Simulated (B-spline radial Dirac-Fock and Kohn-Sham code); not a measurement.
# Radiative decay of the 2s hole in Pa⁵⁺

System: protactinium as Pa⁵⁺, configuration [Xe] 4f14 5d10 6s2 6p6, inside a Watson sphere of charge -5 and radius 3 Å (a model of the Madelung potential; inside it an electron's potential energy is raised by 24.0 eV).

Model: a relativistic independent-particle model: LDA orbitals of the hole state, radiative multipoles to third order, Auger rates from the Coulomb interaction with a continuum orbital, Dirac-Fock energies. Program: an atomic code on a B-spline grid.

| line | multipole | energy (eV) | width (meV) | share (%) |
| --- | --- | --- | --- | --- |
| L1-L2 | E1 | 801.2 | 0.287 | 0.0123 |
| L1-L3 | E1 | 4383.6 | 120 | 5.17 |
| Lβ4 (L1-M2) | E1 | 16102.4 | 806 | 34.6 |
| Lβ3 (L1-M3) | E1 | 16932.7 | 724 | 31.1 |
| L1-M4 | E2 | 17503.1 | 36.5 | 1.57 |
| L1-M5 | E2 | 17670.2 | 54.4 | 2.34 |
| Lγ2 (L1-N2) | E1 | 19884.5 | 216 | 9.29 |
| Lγ3 (L1-N3) | E1 | 20101.7 | 221 | 9.50 |
| L1-N4 | E2 | 20362.2 | 6.01 | 0.258 |
| L1-N5 | E2 | 20402.2 | 9.65 | 0.414 |
| L1-O2 | E1 | 20867.0 | 52.5 | 2.26 |
| Lγ4 (L1-O3) | E1 | 20917.4 | 54.8 | 2.35 |
| L1-O4 | E2 | 21016.4 | 1.10 | 0.0473 |
| L1-O5 | E2 | 21024.0 | 1.79 | 0.0771 |
| L1-P2 | E1 | 21095.9 | 11.1 | 0.478 |
| L1-P3 | E1 | 21106.2 | 11.7 | 0.501 |

The listed lines hold 100.0 % of the radiative rate. The radiative width is 2.33 eV in the length form and 2.35 eV in the velocity form; the two differ because the transition energies are not eigenvalue differences of the potential that gave the orbitals.

Values without a named source are computed, but for edge energies of neutral atoms, which are taken from tables.
